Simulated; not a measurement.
Species: C4H5, charge -1, multiplicity 1. 
Structure (B3LYP-D3(BJ)/def2-TZVP minimum search):
```
C
C 1 1.3017
H 2 1.0852 1 138.34
C 1 1.4819 2 144.30 3 -22.96
H 4 1.0974 1 113.05 2 -8.50
H 4 1.0976 5 108.25 1 124.40
H 4 1.0999 5 109.26 6 115.31
C 1 1.4857 2 72.89 3 136.34
H 8 1.1132 1 109.79 2 93.98
```
Charge -1, spin multiplicity 1.

Total electronic energies in hartree. Correlated levels leave the core frozen; radicals and triplets are spin-unrestricted; no spin-orbit term is included. No relativistic terms. CBS(X,Y): correlation extrapolated as X^-3; Hartree-Fock from the larger set. The bracket is a focal-point correction in the basis named.

In the largest basis the Hartree-Fock reference is not the lowest determinant (it is unstable), so HF and MP2 rows are strained. 

```json
[
 {"level": "RI-HF/cc-pVQZ", "program": "unnamed code", "energy (Eh)": "-154.22543"},
 {"level": "BHLYP-D3(BJ)/def2-TZVPD", "program": "unnamed code + dftd3", "energy (Eh)": "-155.20914"},
 {"level": "r2SCANh-D4/def2-TZVPD", "program": "unnamed code + dftd4", "energy (Eh)": "-155.20779"},
 {"level": "r2SCAN0-D4/def2-TZVPD", "program": "unnamed code + dftd4", "energy (Eh)": "-155.19604"},
 {"level": "MP2/cc-pVTZ", "program": "unnamed code", "energy (Eh)": "-154.88909"},
 {"level": "RI-MP2/aug-cc-pVTZ", "program": "unnamed code", "energy (Eh)": "-154.91521"},
 {"level": "RI-MP2/aug-cc-pVQZ", "program": "unnamed code", "energy (Eh)": "-154.95942"},
 {"level": "SCS-MP2/6-31G*", "program": "unnamed code", "energy (Eh)": "-154.65150"},
 {"level": "RI-MP2/CBS(aug-cc-pVTZ,aug-cc-pVQZ)+[CCSD(T)-MP2]/aug-cc-pVTZ", "program": "unnamed code", "energy (Eh)": "-155.0446"}
]
```

Totals of different functionals don't rank their quality; only differences between species are comparable.
